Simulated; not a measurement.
```xyz
9

O    -0.9167    1.3772   -2.1322
C    -0.5195    1.1932   -1.0355
O    -0.8062    1.5571    0.2009
C     0.3728    0.6084   -0.0589
Si    0.1669   -1.1382    0.6125
H     1.3245    1.1178    0.0862
H     0.3009   -1.1076    2.0895
H    -1.1689   -1.6402    0.2163
H     1.2462   -1.9676    0.0212
```

Charge 0, multiplicity 1.

List the B3LYP/def2-TZVPP orbital energies in eV. (An estimate is asked.)

Computed: Occupied: -1799.63, -522.47, -521.05, -281.10, -279.18, -144.19, -99.51, -99.49, -99.49, -31.35, -29.13, -19.75, -16.39, -15.37, -14.18, -13.25, -12.71, -11.26, -10.46, -10.22, -10.12, -9.03, -7.98. Lowest empty: -0.66, -0.39, -0.12, 0.58, 1.25, 1.34, 1.74, 2.88.

B3LYP here is the variant with VWN-RPA as its local correlation; programs differ in this.
